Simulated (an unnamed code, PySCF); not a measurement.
C₄H₁₃B₂N, singlet, geometry from GFN2-xTB, with bond 18-7 at 1.8 times its length. Base run: CASSCF(4,5)/STO-3G (PySCF).

Here is a job for PySCF.
```python
from pyscf import gto, scf, mcscf
import numpy

mol = gto.Mole()
mol.atom = '''
    B     1.29575853   -0.07497630    0.21033755
    C     2.43025089   -0.68470958    1.14126688
    C     1.72427709    0.83951732   -1.00961829
    N    -0.05544320   -0.38018286    0.51427411
    B    -1.31320446   -0.04465317   -0.04851452
    C    -1.47295678    0.88382622   -1.32155191
    C    -2.62197158   -0.62994976    0.63707540
    H     3.10544048   -1.31399052    0.56285922
    H     2.05340652   -1.28520378    1.96773726
    H     3.04898494    0.10430910    1.56633427
    H     1.30560604    1.83975220   -0.92420392
    H     1.36767527    0.43881870   -1.95562978
    H     2.80381527    0.94504168   -1.08686333
    H    -0.14295554   -0.98026899    1.32601179
    H    -2.51490503    1.03606204   -1.59297957
    H    -1.03175562    1.86463597   -1.16025789
    H    -0.97002706    0.46136648   -2.18852385
    H    -3.79098349    0.82044358    1.24847247
    H    -3.20957956   -1.20553206   -0.07670780
    H    -2.42654887   -1.27349286    1.49341674
'''
mol.basis = 'sto-3g'
mol.verbose = 3
mol.build()

mf = scf.RHF(mol)
mf.kernel()
mc = mcscf.CASSCF(mf, 5, 4)
mc.fix_spin_(ss=0.0)
mc.kernel()
occ = numpy.linalg.eigvalsh(mc.fcisolver.make_rdm1(mc.ci, mc.ncas, mc.nelecas))[::-1]
ss = mc.fcisolver.spin_square(mc.ci, mc.ncas, mc.nelecas)[0]
print('natural occupations', occ.round(4), ' <S^2>', round(ss, 4))
```

Programs used: unnamed code, PySCF; a row that names a program was run with it.

The base run was repeated with changes; each row names its change, and settings that it needs were set with it.

```json
[
 {"change": "base", "ΔE vs base (mEh)": "0.000", "natural occupations": "1.99 1.72 0.28 0.01 0.00", "<S^2> of the state": "0.00", "outcome": "converged"},
 {"change": "correction = SC-NEVPT2", "ΔE vs base (mEh)": "___", "natural occupations": "1.99 1.72 0.28 0.01 0.00", "<S^2> of the state": "0.00", "outcome": "converged"},
 {"change": "solver = newton", "ΔE vs base (mEh)": "0.000", "natural occupations": "1.99 1.72 0.28 0.01 0.00", "<S^2> of the state": "0.00", "outcome": "converged"},
 {"change": "state_average = 2 states", "ΔE vs base (mEh)": "8.221", "natural occupations": "-", "<S^2> of the state": "-", "outcome": "converged"},
 {"change": "orbitals = fixed (CASCI); correction = SC-NEVPT2", "ΔE vs base (mEh)": "___", "natural occupations": "___", "<S^2> of the state": "0.00", "outcome": "converged"},
 {"change": "fix_spin_ = off", "ΔE vs base (mEh)": "0.000", "natural occupations": "1.99 1.72 0.28 0.01 0.00", "<S^2> of the state": "0.00", "outcome": "converged"},
 {"change": "code = unnamed; correction = SC-NEVPT2, all electrons", "ΔE vs base (mEh)": "-313.7", "natural occupations": "-", "<S^2> of the state": "-", "outcome": "converged"},
 {"change": "active space = 2 electrons, 3 orbitals", "ΔE vs base (mEh)": "10.066", "natural occupations": "1.72 0.28 0.00", "<S^2> of the state": "0.00", "outcome": "converged"},
 {"change": "active space = 10 electrons, 8 orbitals", "ΔE vs base (mEh)": "-", "natural occupations": "-", "<S^2> of the state": "-", "outcome": "not converged"},
 {"change": "conv_tol = 1e-5", "ΔE vs base (mEh)": "0.000", "natural occupations": "1.99 1.72 0.28 0.01 0.00", "<S^2> of the state": "0.00", "outcome": "converged"},
 {"change": "code = unnamed", "ΔE vs base (mEh)": "___", "natural occupations": "-", "<S^2> of the state": "-", "outcome": "converged"}
]
```

Q: Some entries are withheld; supply them.

A: 
- correction = SC-NEVPT2, ΔE vs base (mEh): -309.9
- orbitals = fixed (CASCI); correction = SC-NEVPT2, ΔE vs base (mEh): -311.0
- orbitals = fixed (CASCI); correction = SC-NEVPT2, natural occupations: 1.99 1.75 0.25 0.01 0.00
- code = unnamed, ΔE vs base (mEh): -8.478

Active orbitals are taken around the Fermi level unless the row says otherwise; CASSCF can end in different local minima, and two programs can end on different orbitals. State-averaged rows give the lowest state.
